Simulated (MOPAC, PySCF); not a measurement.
C10H10Ca2 with the pieces (SMILES) c1cc[cH-]c1, neutral singlet in the gas phase. The geometry has D5d symmetry (within 0.05 Å) and had no frequency check at the DFT level, so a distortion to lower symmetry isn't ruled out.

Cartesian coordinates (Å):
```xyz
22

Ca    -0.0142     0.0157    -1.8724
Ca    -0.0188     0.0172     1.8723
C      1.2122    -0.0032    -4.1980
C      0.3792     1.1424    -4.2157
C     -0.9679     0.7041    -4.2246
C     -0.9674    -0.7125    -4.2124
C      0.3800    -1.1496    -4.1960
H      2.3031    -0.0030    -4.2188
H      0.7161     2.1795    -4.2528
H     -1.8502     1.3445    -4.2700
H     -1.8492    -1.3542    -4.2465
H      0.7177    -2.1870    -4.2149
C      0.9700     0.7100     4.2082
C     -0.3776     1.1464     4.2201
C     -1.2092    -0.0005     4.2171
C     -0.3754    -1.1457     4.2034
C      0.9714    -0.7066     4.1979
H      1.8519     1.3517     4.2384
H     -0.7155     2.1831     4.2613
H     -2.2996    -0.0018     4.2557
H     -0.7112    -2.1835     4.2292
H      1.8545    -1.3470     4.2185
```
Charge 0, multiplicity 1.

All levels are single points at this geometry (PBE0-D3(BJ)/def2-SVP); Pople sets use spherical d functions. Orbital energies aren't observables, and empty levels follow the basis.

```json
[
 {"level": "CAM-B3LYP-D3(BJ)/def2-SVP in PySCF", "HOMO (eV)": "-5.05", "LUMO (eV)": "-0.04", "gap (eV)": "5.01", "dipole (D)": "0.06", "vertical IE, Delta-SCF (eV)": "5.54"},
 {"level": "PBE-D3(BJ)/def2-SVP in PySCF", "HOMO (eV)": "-3.52", "LUMO (eV)": "-1.52", "gap (eV)": "2.00", "dipole (D)": "0.05", "vertical IE, Delta-SCF (eV)": "5.43"},
 {"level": "PBE0-D3(BJ)/def2-SVP in PySCF", "HOMO (eV)": "-4.16", "LUMO (eV)": "-0.82", "gap (eV)": "3.34", "dipole (D)": "0.06", "vertical IE, Delta-SCF (eV)": "5.46"},
 {"level": "PBE/6-31G* in PySCF", "HOMO (eV)": "-3.98", "LUMO (eV)": "-1.54", "gap (eV)": "2.44", "dipole (D)": "0.06", "vertical IE, Delta-SCF (eV)": "6.11"},
 {"level": "PM3 in MOPAC", "HOMO (eV)": "-7.76", "LUMO (eV)": "-0.94", "gap (eV)": "6.81", "dipole (D)": "0.08", "vertical IE, Delta-SCF (eV)": "–"},
 {"level": "PM6 in MOPAC", "HOMO (eV)": "-5.84", "LUMO (eV)": "-0.46", "gap (eV)": "5.38", "dipole (D)": "0.13", "vertical IE, Delta-SCF (eV)": "–"}
]
```
